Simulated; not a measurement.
Reactions of C2H8O2Si, SMILES `OCOC[SiH3]`.

Isolated molecules relaxed with PBE0-D4/def2-TZVP; ΔE leaves out vibrations. CCSD(T)/CBS is the MP2 limit (def2-TZVPP, def2-QZVPP) plus CCSD(T) − MP2 in def2-TZVPP, frozen cores. This one scheme is used for every species, atoms too. Functionals use def2-TZVPP. No spin–orbit coupling; open shells (•) take unrestricted orbitals. Spin–orbit coupling would lower the free atoms: a little for C, O, Si. For Ga outer-core shells are correlated without core-valence functions, so the limit isn't a true one: a few kJ/mol of doubt a bond, and 10 to 20 or more in all where bonds break to atoms. Scalar relativity is left out up to krypton. Each species was taken in one conformer, which may not be the lowest.

```json
{"reaction": "`OCOC[SiH3]` → 2 C• + 8 H• + 2 O• + Si•", "CCSD(T)/CBS(def2) (eV)": "?"}
{"reaction": "`OCOC[SiH3]` + H–F → `FCOC[SiH3]` + H₂O", "CCSD(T)/CBS(def2) (eV)": "-0.02"}
{"reaction": "`OCOC[SiH3]` → `[CH2]` (triplet) + `OCO[SiH3]`", "CCSD(T)/CBS(def2) (eV)": "3.06"}
{"reaction": "`OCOC[SiH3]` + H₂ → `COCO` + SiH₄", "CCSD(T)/CBS(def2) (eV)": "?"}
{"reaction": "`OCOC[SiH3]` + NH₃ → `NCOCO` + SiH₄", "CCSD(T)/CBS(def2) (eV)": "0.43"}
{"reaction": "`OCOC[SiH3]` → `COCO` + `[SiH2]`", "CCSD(T)/CBS(def2) (eV)": "2.22"}
{"reaction": "`OCOC[SiH3]` + `[OH][Ga]([OH])[Cl]` → `[OH][Ga]([Cl])[O][SiH3]` + `COCO`", "CCSD(T)/CBS(def2) (eV)": "-1.25"}
```

Question: Fill in the missing values. (Estimate.)

Answer: the program gave: `OCOC[SiH3]` → 2 C• + 8 H• + 2 O• + Si•: +48.20 eV; `OCOC[SiH3]` + H₂ → `COCO` + SiH₄: -0.44 eV.

Largest T1 diagnostic: 0.014, for `[SiH2]`.

Wall-clock times of runs on species here (2 to 13 atoms): PBE0-D4/def2-TZVPP single point (14 runs), 0.05 to 6.5 s each on 2 to 4 threads; MP2/def2-QZVPP single point (6 runs), 6.5 to 45 s each on 2 to 4 threads, plus one NVIDIA H100 GPU for one of the runs. They ran on various AMD EPYC and Arm Neoverse processors (where recorded). Some hosts and some GPUs were shared, and the program was a development build.
